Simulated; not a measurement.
The gradient vanishes at this geometry of AlOF (point group C∞v).

```xyz
3

Al     0.0127     0.0000    -0.0001
O      1.6261     0.0000    -0.0122
F     -1.6388     0.0000     0.0123
```
Charge 0, spin multiplicity 1.

A frequency calculation with PBE-D3(BJ)/def2-TZVP, restricted follows. What does it show?

Minimum. Modes (cm⁻¹): 195, 195, 711, 1129. The finite-difference Hessian keeps the D3 coordination weights fixed.
